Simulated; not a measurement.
`O[SiH]([SiH3])S` + `C=[C]([GeH3])C=O` → `C=[C]([SiH3])[GeH3]` + `O=C[SiH](O)S`  (redistribution)

Program: an electronic-structure code. Geometries: PBE0-D4/def2-TZVP. ΔE: electronic, gas phase. CCSD(T)/CBS is the MP2 limit (def2-TZVPP, def2-QZVPP) plus CCSD(T) − MP2 in def2-TZVPP, frozen cores. DFT in def2-TZVPP. B3LYP here is the variant with VWN-RPA as its local correlation; programs differ in this. For Ge outer-core shells are correlated without core-valence functions, which leaves a few kJ/mol of doubt a bond. Scalar relativity is left out up to krypton. Each species was taken in one conformer, which may not be the lowest.

`O[SiH]([SiH3])S`:

Cartesian coordinates in Å:
```
O -1.802 0.483 0.484
Si -0.183 0.197 0.576
Si 0.347 -1.166 -1.245
S 0.988 1.992 0.432
H -2.160 1.188 1.028
H 0.182 -0.407 1.887
H 1.738 -1.666 -1.084
H 0.258 -0.374 -2.500
H -0.581 -2.325 -1.331
H 1.213 2.079 1.753
```

`C=[C]([GeH3])C=O`:

Z-matrix (Å, degrees):
```
Ge
C 1 1.954
H 1 1.533 2 110.1
H 1 1.533 2 110.1 3 -121.6
H 1 1.539 2 106.7 3 119.2
C 2 1.471 1 117.2 3 60.9
C 2 1.333 1 124.6 3 -119.1
O 6 1.205 2 123.8 1 -0.0
H 6 1.112 2 115.2 1 180.0
H 7 1.089 2 120.8 1 -180.0
H 7 1.085 2 122.7 1 0.0
```

`C=[C]([SiH3])[GeH3]`:

Cartesian coordinates in Å:
```
C 0.402 -1.605 0.158
C 0.076 -0.315 0.059
Si -0.332 0.670 1.585
Ge 0.034 0.520 -1.702
H 0.647 -2.218 -0.709
H 0.440 -2.119 1.118
H -1.714 1.215 1.496
H 0.596 1.826 1.720
H -0.219 -0.199 2.788
H 0.416 -0.537 -2.753
H 1.026 1.695 -1.760
H -1.372 1.067 -2.000
```

`O=C[SiH](O)S`:

Z-matrix (Å, degrees):
```
Si
C 1 1.922
S 1 2.125 2 109.0
O 1 1.632 2 103.1 3 123.0
H 1 1.480 2 113.0 3 -115.4
O 2 1.210 1 117.8 3 -116.3
H 2 1.113 1 122.6 3 61.3
H 3 1.345 1 94.3 2 55.3
H 4 0.965 1 112.2 2 -5.7
```

```csv
level,ΔE (kJ/mol),difference from CCSD(T)/CBS
B3LYP-D4,21.2,5.3
ωB97X-V,20.7,4.8
B2PLYP,19.1,3.2
B3LYP,22.7,6.8
SCS-MP2/def2-TZVPP,13.1,-2.8
CCSD/def2-TZVPP,17.0,1.1
CCSD(T)/def2-TZVPP,17.5,1.6
HF/def2-QZVPP,18.1,2.2
SCS-MP2/def2-QZVPP,11.9,-4.0
MP2/CBS(def2),12.8,-3.1
CCSD(T)/CBS,15.9,0
```

Largest T1 diagnostic among the species: 0.014.

CCSD(T)/CBS has its own doubt, a few kJ/mol and more with outer-core shells, so smaller differences from it don't rank the levels.

Wall times of runs on species here (9 to 12 atoms): PBE0-D4/def2-TZVPP single point (4 runs), 2 to 3.8 s each on 2 to 4 threads; B3LYP-D4/def2-TZVPP single point (4 runs), 2.9 to 6 s each on 2 to 4 threads; wB97X-V/def2-TZVPP single point (4 runs), 4.4 to 9 s each on 2 to 4 threads; PBE0-D4/def2-TZVP relaxation (4 runs), 19 to 93 s each on 2 to 4 threads; PBE0-D4/def2-TZVP vibrational analysis, 2.3 min on 2 threads; CCSD(T)/def2-TZVPP single point (4 runs), 59 s to 4.3 min each on 2 to 4 threads. They ran on various AMD EPYC, Arm Neoverse and Intel Xeon processors. The hosts were shared, so the times are rough. The program was a development build.
